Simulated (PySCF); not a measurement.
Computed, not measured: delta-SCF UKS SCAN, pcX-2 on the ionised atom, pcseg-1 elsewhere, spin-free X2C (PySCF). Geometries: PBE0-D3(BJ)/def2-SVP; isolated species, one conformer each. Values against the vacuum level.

(1) Order these sites by rising C 1s binding energy.
A. C1 in `[CH3:1][CH:2]=[S:3]`
B. Carbon in `[O-]C(F)(F)F`
C. Carbon in `C[Se](C)=O`
D. C3 in `[OH:1][c:2]1[cH:3][cH:4][cH:5][s:6]1`
E. Carbon in `C[Si@@H]([N-][SiH3])O[SiH3]`
F. C2 in `[O:1]=[C:2]1[CH:3]=[CH:4][CH2:5][S:6]1`

(2) Order these sites by rising O 1s binding energy.
A. Oxygen in `[O-]C(F)(F)F`
B. Oxygen in `O=C1C=CCS1`
C. Oxygen in `C[Se](=O)C`
D. Oxygen in `[SiH3]O[Si@H]([N-][SiH3])C`
E. Oxygen in `Oc1cccs1`

(3) Order these sites by rising S 1s binding energy.
A. Sulfur in `CC=S` (C2H4S)
B. Sulfur in `O=C1C=CCS1`
C. Sulfur in `Oc1cccs1`

Answers

(1) E (285.96 eV), D (290.13 eV), C (291.01 eV), A (291.41 eV), B (291.94 eV), F (293.58 eV).

The highest is bonded to O (double bond), S and C, the lowest to 3 H and Si in a species of charge -1; the range is 7.62 eV.

(2) A (531.59 eV), D (532.89 eV), C (535.83 eV), B (537.35 eV), E (539.80 eV).

From the lowest up, the atoms are bonded to: C in a species of charge -1 (531.59); 2 Si in a species of charge -1 (532.89); Se (double bond) (535.83); C (double bond) (537.35); C and H (539.80).

(3) A (2476.77 eV), B (2477.38 eV), C (2477.95 eV).

From the lowest up, the atoms are bonded to: C (double bond) (2476.77); 2 C (2477.38); 2 C (aromatic in the SMILES) (2477.95).

The basis sets have no added diffuse functions, a weakness for anions.

Time and hardware: 6 timed runs behind this (inputs of 5 to 16 atoms) needed 7.8 s to 1.9 min of wall time each (median 23 s), on one thread of Arm Neoverse V1 or Intel Xeon Platinum 8259CL (where recorded). Some hosts were shared, so the times are rough.
